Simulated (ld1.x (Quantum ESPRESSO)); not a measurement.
Logarithmic derivatives: polonium, PAW

```
Element                 : Po (Z = 84)
Generator               : ld1.x (Quantum ESPRESSO) 7.5
Type                    : PAW
Functional              : PBE
Relativity              : fully relativistic
Frozen core             : [Xe] 4f14
Valence charge          : 16
Reference configuration : 5d10 6s2 6p3 (charge +1)
Partial waves           : 6s (bound): rcut 1.75, rcutus 1.85 bohr; 6s channel at -1.5 Ry: rcut 1.75, rcutus 1.85 bohr; 6p (bound): rcut 1.65, rcutus 2.00 bohr; 6p channel at -0.45 Ry: rcut 1.65, rcutus 2.00 bohr; 5d (bound): rcut 1.70, rcutus 1.95 bohr; 5d channel at 1.7 Ry: rcut 1.70, rcutus 1.95 bohr
Local potential         : all-electron potential smoothed inside 1.75 bohr (lloc = -1)
Core correction         : Bessel-smoothed model core, default radius (core density twice the valence density)
Augmentation charge     : BESSEL, radius 1.70 bohr
```

Open shells are filled in proportion to 2j + 1 (rel_dist='average').

The phase is arctan(r·u′/u) with u = r·R(r), unwrapped; energies in Ry, scanned from -5 to 5 Ry. A pole is an energy at which the radial function vanishes at the test radius. The pseudo phase is shifted by a multiple of π to meet the all-electron one at the reference energy, and phase errors are pseudo minus all-electron; the curves can meet again beyond the range given. Levels narrower than the energy grid can be missing from the lists of poles.

For each channel, where are the poles, and over which energies does the pseudopotential scatter like the atom?

| channel | radius (bohr) | reference energy (Ry) | poles, all-electron | poles, pseudo | unbroken range about the reference energy with phases within 0.05 rad | phase error 1 Ry above the reference energy (rad) |
| --- | --- | --- | --- | --- | --- | --- |
| s | 2.20 | -1.83 | 0.57 | 0.57 | the whole range | -0.000 |
| p1/2 | 2.20 | -1.10 | 2.20 | 2.15, 4.22 | below 3.5 | -0.000 |
| p3/2 | 2.20 | -0.90 | 3.37 | -3.19, 3.43 | above -3.1 | +0.000 |
| d3/2 | 2.20 | -3.21 | -2.96 | -2.96, 4.75 | below 4.1 | -0.000 |
| d5/2 | 2.20 | -2.96 | -2.65 | -2.66, 4.61 | below 3.9 | -0.000 |

The ghost test of this file was not conclusive.

Phases in the d5/2 channel:

```
E (Ry)  all-electron  pseudo
 -5.00         1.315   1.316
 -4.48         1.279   1.280
 -3.96         1.206   1.207
 -3.44         0.920   0.920
 -2.92        -1.330  -1.330
 -2.40        -1.659  -1.659
 -1.88        -1.748  -1.748
 -1.36        -1.805  -1.805
 -0.84        -1.859  -1.860
 -0.32        -1.923  -1.925
  0.20        -2.013  -2.014
  0.72        -2.155  -2.157
  1.24        -2.419  -2.420
  1.76        -2.948  -2.948
  2.28        -3.663  -3.670
  2.80        -4.115  -4.132
  3.32        -4.339  -4.367
  3.84        -4.462  -4.510
  4.36        -4.539  -4.632
  4.88        -4.592  -4.887
```

The run behind this needed 3.2 s on one thread (processor not recorded).
